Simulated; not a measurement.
The numbers below are computed, except where a source is named.
Kinetic energies: the exact non-interacting value of the Kohn-Sham orbitals and orbital-free approximations, as 100 (|E| - |E exact|)/|E exact|, negative where the magnitude is too small. Species: He [He]; Lu3+ [Xe] 4f14; Ra [Rn] 7s2; P8+ [He] 2s2 2p3; Pu91+ [He] 2s1. Level of theory: non-relativistic Kohn-Sham, PBE, spin-polarised, spherical densities, point nucleus (a radial shooting solver on a logarithmic mesh with Libxc functionals). Every spin shell is full or empty, so the densities are truly spherical. Functionals are evaluated on that one density, not self-consistently.

| functional | He | Lu3+ | Ra | P8+ | Pu91+ |
|---|---|---|---|---|---|
| exact (hartree) | 2.85595 | 13850.4 | 23093.3 | 305.242 | 9843.76 |
| Thomas-Fermi | -11.25 | -4.86 | -4.46 | -8.30 | -9.97 |
| von Weizsacker | 0.00 | -63.09 | -65.72 | -28.10 | -7.78 |
| TF + vW | +88.75 | +32.05 | +29.82 | +63.60 | +82.25 |
| TF + vW/9 | -0.13 | -0.76 | -0.65 | -0.31 | +0.27 |
| TF + vW/5 | +8.75 | +2.52 | +2.40 | +6.08 | +8.47 |
| LC94 | -0.44 | -0.04 | +0.04 | +0.07 | +0.08 |
| APBEK | -0.51 | -0.01 | +0.06 | +0.14 | +0.03 |
| revAPBEK | +0.38 | +0.13 | +0.19 | +0.67 | +0.83 |
| Thakkar | -0.13 | -0.80 | -0.79 | 0.00 | +0.25 |
| Pearson | -4.91 | -0.93 | -0.79 | -2.61 | -4.14 |
| LKT | +58.84 | +16.62 | +15.36 | +38.94 | +54.24 |
| PG1 | +51.16 | +12.96 | +11.96 | +32.68 | +47.10 |
| Ernzerhof | +3.08 | -0.53 | -0.45 | +0.97 | +3.10 |

Cost: 5 timed runs behind this took 0.09 to 0.44 s of wall time each (median 0.13 s), on one thread (processor not recorded).
